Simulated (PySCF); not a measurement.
B3LYP has the VWN-RPA correlation part, as in Gaussian. Excitations are Tamm–Dancoff values on a coarser integration grid. The basis has no diffuse functions, so Rydberg states are missing or too high.

Cartesian coordinates (Å):
```xyz
29

Si     0.9943     1.3464     0.3940
Al     0.8262    -0.1910    -1.8540
Al    -0.5135    -1.0035     0.3118
Al    -1.3054     1.1498    -1.0606
Al     0.8221    -0.1826     2.5130
Al    -0.5149     3.4038     0.2784
Al     3.0833     1.1407    -1.0618
Al     0.8582     2.5908    -2.0746
Al     2.1722    -1.0500     0.3368
Al    -1.3562     1.1682     1.6490
Al     0.8264     2.6191     2.7244
Al     2.3700     3.5747     0.3273
Al     3.2206     1.1158     1.8318
N      1.1620    -1.1852    -3.7031
H      1.9489    -1.8307    -3.5830
H      0.3805    -1.6994    -4.1210
H      1.4589    -0.4596    -4.3640
N     -1.6234    -2.8164     0.3949
H     -2.3344    -2.7525     1.1292
H     -2.0958    -3.0407    -0.4853
H     -0.9982    -3.5938     0.6264
N     -3.1176     1.5100    -2.1121
H     -2.9112     2.2377    -2.8036
H     -3.5603     0.7231    -2.5956
H     -3.7913     1.9022    -1.4475
N      0.9638    -1.0788     4.4322
H      0.0964    -0.9905     4.9699
H      1.2486    -2.0626     4.4257
H      1.6895    -0.5452     4.9217
```
Charge 0, multiplicity 1.

Question: Estimate the S1 excitation (TDA), S1–T1 gap (TDA) and dipole moment that B3LYP-D3(BJ)/def2-SVP in PySCF 2.14.0 returns for this input.

Answer: 
```
Property               Value
-------------------  -------
S1 excitation (TDA)  1.68 eV
S1–T1 gap (TDA)      0.10 eV
dipole moment        19.34 D
```
